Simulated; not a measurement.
The radium ion Ra+, 87 electrons, occupied as [Rn] 6d(3/2: 1, 5/2: 0) (not the ground configuration). Calculated with a radial shooting solver on a logarithmic mesh with Libxc functionals: Dirac Kohn-Sham, BLYP, spin-unpolarised, spherical densities, finite nucleus; Fermi nuclear charge, rms radius 5.7211 fm.

X-ray form factor f0, the Fourier transform of the density (f0(0) = 87):

| sin(theta)/lambda (1/angstrom) | f0 (electrons) |
|---|---|
| 0.05 | 85.691 |
| 0.1 | 82.384 |
| 0.15 | 78.152 |
| 0.2 | 73.737 |
| 0.25 | 69.523 |
| 0.3 | 65.651 |
| 0.4 | 58.879 |
| 0.5 | 53.052 |
| 0.6 | 47.942 |
| 0.8 | 39.649 |
| 1 | 33.394 |
| 1.25 | 27.313 |
| 1.5 | 22.578 |
| 2 | 16.644 |

Timing: the run behind this took 0.14 s of wall time on one thread (processor not recorded).
